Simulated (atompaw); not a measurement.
# Building the PAW (atompaw) potential for Co (PBE, scalar-relativistic).

atompaw 4.2.0.5 input, output lines left out:

```
Co 27
GGA-PBE scalarrelativistic loggrid 1500 logderivrange -9 5 351
4 4 3 0 0 0
4 0 1.5
4 1 0
3 2 7.5
0 0 0
c
c
v
v
c
v
v
v
2
1.55 1.20 1.15 1.40
n
n
y
2.05
n
custom rrkj gramschmidtortho sinc
bessel
1.25
1.55
1.40
1.55
0.85
1.55
```

All-electron outer shells of the reference configuration (PBE, scalar-relativistic, ld1.x):

```csv
shell,level (eV),outermost node (bohr),outermost maximum (bohr)
2s,-896.10,0.08,0.21
2p,-767.07,–,0.17
3s,-99.81,0.31,0.67
3p,-63.12,0.28,0.68
3d,-6.04,–,0.67
4s,-4.89,0.96,2.38
4p,-1.03,1.06,3.46
```

What the tests gave:

```
Cutoffs needed                                           : 160 Ry and 260 Ry (the cutoffs (Ry, on a coarse ladder) from which the occupation-weighted sum of valence levels, in a spherical-Bessel basis at the reference potential, stays within 10 and 1 mRy of its value at 400 Ry)
Ghost test                                               : no extra level below or beside the all-electron valence levels (s, p, d, f tested) (spherical-Bessel basis up to 400 Ry, 20 bohr box)
Lowest eigenvalue of the overlap operator                : 0.11 (p channel)
Overlap eigenvalues printed by atompaw (projector basis) : 0.13, 0.324, 0.435, 17.1, 33.9, 36.1
Share of each valence orbital outside the PAW sphere     : 3s 2 %, 4s 93 %, 3p 3 %, 4p 98 %, 3d 20 %
```

Generation and tests took about 5.2 s on one core of a shared server CPU.
